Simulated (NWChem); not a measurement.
Molecule: CH₅AlF₂O; SMILES of its parts O.[CH3][Al]([F])[F]

```xyz
10

Al     0.0001    -0.1708     0.1960
F      1.4091     0.5291     0.8034
F     -1.4086     0.5294     0.8039
C     -0.0002    -2.0166    -0.3856
H      0.8920    -2.2587    -0.9851
H     -0.8890    -2.2564    -0.9911
H     -0.0040    -2.6997     0.4797
O     -0.0002     1.0884    -1.3512
H     -0.7763     1.6504    -1.1969
H      0.7755     1.6509    -1.1969
```
Atoms are numbered in this order, from 1.

Results from NWChem. Structure relaxed at the PBE0/def2-SVP level. Level SCAN/def2-SVP: energy and gradient on several grids; changes count from the extra-fine grid, which is no exact limit either.

```csv
grid,size of the energy change (μHa),largest change of a gradient component (μHa/bohr),"time, medium = 1 (rough)"
xcoarse,40000,3000,about 1
coarse,9000,1000,about 1
medium,6000,1000,about 1
fine,2000,500,about 1
xfine,< 10,< 30,3
```
